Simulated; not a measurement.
The gradient vanishes at this geometry of BH2 (charge -1) (point group C2v).

```xyz
3

B     -0.0122     0.4484     0.0017
H     -1.0190    -0.2522    -0.0022
H      1.0312    -0.1962     0.0005
```
Charge -1, spin multiplicity 1.

### Question
Is this stationary point a minimum or a saddle point for r2SCANh/def2-TZVPD, unrestricted? Give the evidence from the Hessian.

### Answer
Minimum. Modes (cm⁻¹): 883, 2310, 2397. At this level the state lies 2.38 kcal/mol above the end found at multiplicity 3. With <S²> = 0.77, this M_S = 0 solution mixes singlet and triplet and is not a pure singlet.
